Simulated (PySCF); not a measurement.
Isomers of C3H15NSi3.

All values: PBE0/pcSseg-1 (PySCF) at GFN2-xTB geometries, gas phase, one conformer each.

**Question.** Rank by the lowest Hirshfeld charge on any atom, lowest value first.
A. `[CH3:1][SiH2:2][Si@:3]([CH3:4])([NH2:5])[CH2:6][SiH3:7]` with C1–Si2–Si3–C4 -73°, Si2–Si3–N5–H -57° and 165°, Si2–Si3–C6–Si7 173°
B. `[CH3:1][CH2:2][SiH2:3][CH2:4][N:5]([SiH3:6])[SiH3:7]` with C1–C2–Si3–C4 -174°, C2–Si3–C4–N5 -175°, Si3–C4–N5–Si6 -82°
C. `[CH3:1][NH:2][CH2:3][Si@@H:4]([SiH3:5])[SiH2:6][CH3:7]` with C1–N2–C3–Si4 177°, N2–C3–Si4–Si5 -166°, C3–Si4–Si6–C7 -58°
D. `[SiH3:1][NH:2][CH2:3][CH2:4][CH:5]([SiH3:6])[SiH3:7]` with Si1–N2–C3–C4 -80°, N2–C3–C4–C5 -175°, C3–C4–C5–Si6 -61°
E. `[CH3:1][NH:2][SiH2:3][C@@H:4]([SiH3:5])[SiH2:6][CH3:7]` with C1–N2–Si3–C4 -177°, N2–Si3–C4–Si5 54°, Si3–C4–Si6–C7 -63°
F. `[CH3:1][N:2]([CH3:3])[CH2:4][SiH2:5][SiH2:6][SiH3:7]` with C1–N2–C4–Si5 -70°, N2–C4–Si5–Si6 -33°, C4–Si5–Si6–Si7 -6°

**Answer.** A (-0.320 e), E (-0.279 e), B (-0.261 e), D (-0.242 e), C (-0.211 e), F (-0.115 e).

**Question.** Rank by dipole moment, highest first.
A. `[CH3:1][NH:2][CH2:3][Si@@H:4]([SiH3:5])[SiH2:6][CH3:7]` with C1–N2–C3–Si4 177°, N2–C3–Si4–Si5 -166°, C3–Si4–Si6–C7 -58°
B. `[CH3:1][CH:2]([CH3:3])[Si:4]([NH2:5])([SiH3:6])[SiH3:7]` with C1–C2–Si4–N5 -176°, C2–Si4–N5–H 49° and -174°
C. `[CH3:1][SiH2:2][Si@:3]([CH3:4])([NH2:5])[CH2:6][SiH3:7]` with C1–Si2–Si3–C4 -73°, Si2–Si3–N5–H -57° and 165°, Si2–Si3–C6–Si7 173°
D. `[CH3:1][NH:2][SiH2:3][C@@H:4]([SiH3:5])[SiH2:6][CH3:7]` with C1–N2–Si3–C4 -177°, N2–Si3–C4–Si5 54°, Si3–C4–Si6–C7 -63°
E. `[CH3:1][N:2]([CH3:3])[CH2:4][SiH2:5][SiH2:6][SiH3:7]` with C1–N2–C4–Si5 -70°, N2–C4–Si5–Si6 -33°, C4–Si5–Si6–Si7 -6°
F. `[CH3:1][SiH2:2][CH:3]([NH:4][SiH3:5])[SiH2:6][CH3:7]` with C1–Si2–C3–N4 54°, Si2–C3–N4–Si5 -136°, Si2–C3–Si6–C7 61°

**Answer.** E (1.99 D), A (1.70 D), B (1.48 D), D (1.21 D), C (0.67 D), F (0.42 D).

**Question.** Rank by the highest IAO charge on any atom, highest value first.
A. `[CH3:1][Si@H:2]([CH2:3][SiH3:4])[Si@@H:5]([CH3:6])[NH2:7]` with C1–Si2–C3–Si4 -67°, C1–Si2–Si5–C6 -73°, Si2–Si5–N7–H 54° and -167°
B. `[CH3:1][NH:2][CH2:3][Si@@H:4]([SiH3:5])[SiH2:6][CH3:7]` with C1–N2–C3–Si4 177°, N2–C3–Si4–Si5 -166°, C3–Si4–Si6–C7 -58°
C. `[CH3:1][SiH2:2][Si@:3]([CH3:4])([NH2:5])[CH2:6][SiH3:7]` with C1–Si2–Si3–C4 -73°, Si2–Si3–N5–H -57° and 165°, Si2–Si3–C6–Si7 173°
D. `[CH3:1][N:2]([CH3:3])[SiH2:4][Si@H:5]([CH3:6])[SiH3:7]` with C1–N2–Si4–Si5 164°, N2–Si4–Si5–C6 -51°
E. `[CH3:1][CH2:2][SiH2:3][CH2:4][N:5]([SiH3:6])[SiH3:7]` with C1–C2–Si3–C4 -174°, C2–Si3–C4–N5 -175°, Si3–C4–N5–Si6 -82°
F. `[CH3:1][NH:2][SiH2:3][CH2:4][CH:5]([SiH3:6])[SiH3:7]` with C1–N2–Si3–C4 55°, N2–Si3–C4–C5 48°, Si3–C4–C5–Si6 -161°

**Answer.** C (+0.908 e), F (+0.880 e), A (+0.759 e), E (+0.738 e), D (+0.604 e), B (+0.488 e).

All values together:

```tsv
SMILES	μ (D)	HOMO (eV)	LUMO (eV)	lowest IAO charge (e)	highest IAO charge (e)	lowest Hirshfeld charge (e)	highest Hirshfeld charge (e)
CN(C)[SiH2][Si@H](C)[SiH3]	1.53	-6.31	-0.28	-0.683 (C)	+0.604 (Si)	-0.209 (C)	+0.269 (Si)
[SiH3]NCCC([SiH3])[SiH3]	1.12	-6.78	0.43	-0.671 (N)	+0.742 (Si)	-0.242 (N)	+0.342 (Si)
CC(C)[Si](N)([SiH3])[SiH3]	1.48	-6.88	-0.39	-0.830 (N)	+0.626 (Si)	-0.313 (N)	+0.256 (Si)
C[SiH2]C(N[SiH3])[SiH2]C	0.42	-6.27	0.34	-0.720 (C)	+0.754 (Si)	-0.233 (N)	+0.343 (Si)
C[Si@@H](N)[Si@@H](C)C[SiH3]	1.23	-7.04	0.10	-0.845 (N)	+0.761 (Si)	-0.321 (N)	+0.305 (Si)
C[Si@H](C[SiH3])[Si@@H](C)N	0.51	-7.05	0.07	-0.843 (N)	+0.759 (Si)	-0.320 (N)	+0.308 (Si)
CN(C)C[SiH2][SiH2][SiH3]	1.99	-6.59	-0.26	-0.416 (C)	+0.446 (Si)	-0.115 (C)	+0.238 (Si)
CC[SiH2]CN([SiH3])[SiH3]	1.07	-6.51	0.11	-0.768 (N)	+0.738 (Si)	-0.261 (N)	+0.341 (Si)
C[SiH2][Si@](C)(N)C[SiH3]	0.67	-7.02	0.26	-0.841 (C)	+0.908 (Si)	-0.320 (N)	+0.342 (Si)
CN[SiH2]CC([SiH3])[SiH3]	1.66	-6.77	0.42	-0.677 (N)	+0.880 (Si)	-0.242 (N)	+0.362 (Si)
CN[SiH2][C@@H]([SiH3])[SiH2]C	1.21	-6.71	0.54	-0.935 (C)	+0.886 (Si)	-0.279 (C)	+0.352 (Si)
CNC[Si@@H]([SiH3])[SiH2]C	1.70	-6.61	-0.33	-0.700 (C)	+0.488 (Si)	-0.211 (C)	+0.243 (Si)
```

Conformers: `[CH3:1][N:2]([CH3:3])[SiH2:4][Si@H:5]([CH3:6])[SiH3:7]` with C1–N2–Si4–Si5 164°, N2–Si4–Si5–C6 -51°; `[SiH3:1][NH:2][CH2:3][CH2:4][CH:5]([SiH3:6])[SiH3:7]` with Si1–N2–C3–C4 -80°, N2–C3–C4–C5 -175°, C3–C4–C5–Si6 -61°; `[CH3:1][CH:2]([CH3:3])[Si:4]([NH2:5])([SiH3:6])[SiH3:7]` with C1–C2–Si4–N5 -176°, C2–Si4–N5–H 49° and -174°; `[CH3:1][SiH2:2][CH:3]([NH:4][SiH3:5])[SiH2:6][CH3:7]` with C1–Si2–C3–N4 54°, Si2–C3–N4–Si5 -136°, Si2–C3–Si6–C7 61°; `[CH3:1][Si@@H:2]([NH2:3])[Si@@H:4]([CH3:5])[CH2:6][SiH3:7]` with C1–Si2–N3–H -46° and 176°, C1–Si2–Si4–C5 -57°, Si2–Si4–C6–Si7 67°; `[CH3:1][Si@H:2]([CH2:3][SiH3:4])[Si@@H:5]([CH3:6])[NH2:7]` with C1–Si2–C3–Si4 -67°, C1–Si2–Si5–C6 -73°, Si2–Si5–N7–H 54° and -167°; `[CH3:1][N:2]([CH3:3])[CH2:4][SiH2:5][SiH2:6][SiH3:7]` with C1–N2–C4–Si5 -70°, N2–C4–Si5–Si6 -33°, C4–Si5–Si6–Si7 -6°; `[CH3:1][CH2:2][SiH2:3][CH2:4][N:5]([SiH3:6])[SiH3:7]` with C1–C2–Si3–C4 -174°, C2–Si3–C4–N5 -175°, Si3–C4–N5–Si6 -82°; `[CH3:1][SiH2:2][Si@:3]([CH3:4])([NH2:5])[CH2:6][SiH3:7]` with C1–Si2–Si3–C4 -73°, Si2–Si3–N5–H -57° and 165°, Si2–Si3–C6–Si7 173°; `[CH3:1][NH:2][SiH2:3][CH2:4][CH:5]([SiH3:6])[SiH3:7]` with C1–N2–Si3–C4 55°, N2–Si3–C4–C5 48°, Si3–C4–C5–Si6 -161°; `[CH3:1][NH:2][SiH2:3][C@@H:4]([SiH3:5])[SiH2:6][CH3:7]` with C1–N2–Si3–C4 -177°, N2–Si3–C4–Si5 54°, Si3–C4–Si6–C7 -63°; `[CH3:1][NH:2][CH2:3][Si@@H:4]([SiH3:5])[SiH2:6][CH3:7]` with C1–N2–C3–Si4 177°, N2–C3–Si4–Si5 -166°, C3–Si4–Si6–C7 -58°.

Cost: 12 timed runs behind this (PBE0/pcSseg-1 NMR shielding; inputs of 22 atoms) needed 42 s to 2.2 min of wall time each (median 70 s), on one thread of various Arm Neoverse and Intel Xeon processors. The hosts were shared, so the times are rough.
